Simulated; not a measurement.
Kr6+, configuration [Ar] 3d10 4s1.5 5s0.5 (fractional occupations, a model configuration). All-electron calculation, scalar-relativistic Kohn-Sham, PBE, spin-polarised, spherical densities, finite nucleus; open shells are filled with parallel spins first; Fermi nuclear charge, rms radius 4.1884 fm. Program: a radial shooting solver on a logarithmic mesh with Libxc functionals.

X-ray form factor f0, the Fourier transform of the density (f0(0) = 30):

sin(theta)/lambda (1/angstrom),f0 (electrons)
0.05,29.754
0.1,29.075
0.15,28.101
0.2,26.962
0.25,25.731
0.3,24.439
0.4,21.748
0.5,19.086
0.6,16.624
0.8,12.568
1,9.721
1.25,7.571
1.5,6.388
2,5.053

Run time: the run behind this needed 0.18 s on one thread (processor not recorded).
